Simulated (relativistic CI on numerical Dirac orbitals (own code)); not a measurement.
Sensitivity of the levels of Mc56+ to α and to the nuclear radius

Method of calculation: Dirac-Coulomb-Breit CI, orbitals from a KLI potential per configuration, derivatives by finite differences, unscaled Slater integrals, QED left out (own radial code, finite nucleus).

CI space (outside the closed core [Ar] 3d10 4s2): 4p⁶4d¹⁰4f¹³, 4p⁶4d⁹4f¹⁴, 4p⁶4d¹⁰4f¹²5s, 4p⁶4d¹⁰4f¹¹5s², 4p⁵4d¹⁰4f¹⁴, 4p⁶4d¹⁰4f¹²5p, 4p⁶4d⁹4f¹³5s, 4p⁶4d⁹4f¹²5s². Levels of other configurations are missing.

With x = (α/α₀)² − 1 an excitation energy changes as ω = ω₀ + qx; K = 2q/ω₀ is the relative enhancement. Terms are leading LS components, so labels can repeat. The field-shift factor is F = δν/δ⟨r²⟩ for the transition from the lowest level.

Lowest level 4p⁶4d¹⁰4f¹³ ²F°7/2.

```
               Level  ω₀ (cm⁻¹)    q (cm⁻¹)  F (GHz/fm²)
  4p⁶4d¹⁰4f¹³ ²F°5/2     355574      323100          167
4p⁶4d¹⁰4f¹²5s ⁴H13/2    3631582  -6.594e+06        51700
4p⁶4d¹⁰4f¹²5s ²H11/2    3652070  -6.578e+06        51600
 4p⁶4d¹⁰4f¹²5s ⁴F9/2    3654101  -6.592e+06        51700
 4p⁶4d¹⁰4f¹²5s ²F7/2    3667451   -6.58e+06        51600
 4p⁶4d¹⁰4f¹²5s ²D5/2    3730802  -6.585e+06        51700
 4p⁶4d¹⁰4f¹²5s ²D3/2    3735937  -6.579e+06        51700
 4p⁶4d¹⁰4f¹²5s ²S1/2    3852725  -6.575e+06        51700
4p⁶4d¹⁰4f¹²5s ⁴H11/2    3986738  -6.264e+06        51900
 4p⁶4d¹⁰4f¹²5s ⁴H9/2    3988490  -6.263e+06        51900
 4p⁶4d¹⁰4f¹²5s ⁴F7/2    4008502  -6.266e+06        51900
 4p⁶4d¹⁰4f¹²5s ²G9/2    4013315   -6.26e+06        51800
 4p⁶4d¹⁰4f¹²5s ⁴F5/2    4021897  -6.259e+06        51900
```

At this charge energies of transitions that change n are usually good to better than 1 %, and those within a shell (Δn = 0) to a few per cent.

Task: Which transition from the lowest level has the largest |K|?

Result: 4p⁶4d¹⁰4f¹²5s ⁴H13/2 at 3631582 cm⁻¹, K = -3.63.
